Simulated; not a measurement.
Ideal-gas functions of H3InO2, SMILES `[OH][InH][OH]` at 600 K and 1 bar, from a frequency run at PBE0-D4/def2-TZVP.

Molar mass 149.84 g/mol, point group Cs (symmetry number 1), electronic degeneracy 1, moments of inertia 42.504, 88.3, 130.804 u Å². Harmonic wavenumbers (cm⁻¹, unscaled): 138, 304, 350, 411, 434, 601, 618, 780, 835, 1899, 3880, 3899.

Use S(trans) = R[1.5 ln M + 2.5 ln T − 1.1517]; rotational temperatures θ = 24.2544 K / I; S(rot) = R[ln(√π/σ · √(T³/θAθBθC)) + 1.5]; for each mode x = 1.438777 ν̃/T, S = R[x/(eˣ − 1) − ln(1 − e⁻ˣ)] and H = RT x/(eˣ − 1); 1 cm⁻¹ = 0.0119627 kJ/mol; R = 8.31446 J/(mol·K).

Problem. By hand: the entropy, in J/(mol·K).

Solution. Translation 185.9. Rotation: θ = 0.5706, 0.2747, 0.1854 K, giving 111.7. Vibration, mode by mode: 17.55, 11.12, 10.01, 8.76, 8.35, 5.96, 5.77, 4.22, 3.80, 0.49, 0.01, 0.01, in all 76.1. Electronic 0.0. Sum 373.7 J/(mol·K).

Problem. By hand: H − E and G − E in kJ/mol, counted from the electronic energy.

Solution. Zero-point energy ½ × 14149 × 0.0119627 = 84.6; thermal vibration 24.5; translation, rotation and pV give 4 RT = 20.0. H − E = 129.1 kJ/mol, and G − E = 129.1 − 600 × 373.7/1000 = -95.1 kJ/mol.

Vibration gives 20 % of the entropy, 17.5 J/(mol·K) of it from the mode under 150 cm⁻¹: soft modes count most, and the harmonic formula is weakest for them. The sum counts one conformer and one mirror image; others add a mixing term.

Wall-clock times of runs on this molecule (6 atoms): PBE0-D4/def2-TZVP relaxation, 28 s; PBE0-D4/def2-TZVP vibrational analysis, 1.7 min. They ran on 2 threads (processor not recorded). The program was a development build.
